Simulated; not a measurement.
`O[Si]([SiH3])(S)Cl` + `CC#CS` → `O[Si](S)(S)Cl` + `CC#C[SiH3]`  (formal exchange of groups at the Si–Si bond)

Isolated molecules relaxed with PBE0-D4/def2-TZVP; ΔE leaves out vibrations. CBS: MP2 limit from def2 TZ/QZ plus the TZ coupled-cluster correction, frozen cores. DFT in def2-TZVPP. B3LYP here is the variant with VWN-RPA as its local correlation; programs differ in this. One conformer a species, not always the lowest.

`O[Si]([SiH3])(S)Cl`:

Z-matrix (Å, degrees):
```
Si
Si 1 2.331
S 1 2.138 2 114.0
O 1 1.634 2 108.0 3 119.4
Cl 1 2.067 2 108.4 3 -119.9
H 2 1.486 1 110.5 3 178.8
H 2 1.486 1 107.8 3 59.0
H 2 1.486 1 109.5 3 -60.0
H 3 1.343 1 93.8 2 -84.0
H 4 0.961 1 118.0 2 -177.4
```

`CC#CS`:

Cartesian coordinates in Å:
```
C 0.877 -0.482 -1.103
C -0.074 -0.068 -0.092
C -0.860 0.283 0.752
S -2.062 0.711 1.845
H 0.367 -0.666 -2.053
H 1.397 -1.399 -0.816
H 1.625 0.296 -1.276
H -1.269 1.326 2.742
```

`O[Si](S)(S)Cl`:

Cartesian coordinates in Å:
```
O -0.824 -0.001 -1.509
Si 0.182 -0.162 -0.240
S 0.981 1.783 -0.055
S -0.736 -0.894 1.527
Cl 1.606 -1.589 -0.622
H -1.283 -0.786 -1.813
H 1.626 1.478 1.084
H -1.552 0.171 1.629
```

`CC#C[SiH3]`:

Cartesian coordinates in Å:
```
C 2.008 0.975 0.082
C 0.707 0.345 0.028
C -0.381 -0.182 -0.018
Si -2.011 -0.976 -0.083
H 2.521 0.727 1.015
H 1.916 2.062 0.025
H 2.636 0.642 -0.748
H -2.433 -1.150 -1.495
H -3.012 -0.135 0.621
H -1.951 -2.307 0.572
```

```csv
level,ΔE (kcal/mol),difference from CCSD(T)/CBS
PBE-D4,-29.7,5.8
r2SCAN-D4,-33.9,1.6
ωB97X-V,-33.8,1.7
ωB97M-V,-35.8,-0.3
r2SCAN,-33.9,1.6
B3LYP,-32.7,2.8
CAM-B3LYP,-33.8,1.7
HF/CBS(def2),-37.6,-2.1
MP2/CBS(def2),-37.7,-2.2
CCSD/CBS(def2),-35.8,-0.3
CCSD(T)/CBS,-35.5,0
```

Largest T1 diagnostic among the species: 0.012.

From PBE to PBE0 (25 % exact exchange), in def2-TZVPP and without D4, ΔE moves by −2.1 kcal/mol. Leaving LDA and LC-ωPBE aside and taking each functional with its dispersion term where it has one, the values spread over 6.1 kcal/mol, from ωB97M-V to PBE-D4.

CCSD(T)/CBS has its own doubt, a few kJ/mol and more with outer-core shells, so smaller differences from it don't rank the levels.

Wall-clock times of runs on species here (8 to 10 atoms): LC-wPBE/def2-TZVPP single point (4 runs), 2.4 to 3 s each; PBE0-D4/def2-TZVPP single point (4 runs), 2.9 to 4.8 s each; B97M-V/def2-TZVPP single point (4 runs), 6.5 to 12 s each; wB97X-V/def2-TZVPP single point (4 runs), 8 to 11 s each; PBE0-D4/def2-TZVP relaxation (4 runs), 21 to 49 s each; PBE0-D4/def2-TZVP vibrational analysis (4 runs), 94 s to 2.7 min each. They ran on 2 to 4 threads of Arm Neoverse V1 (where recorded). Some hosts were shared, and the program was a development build.
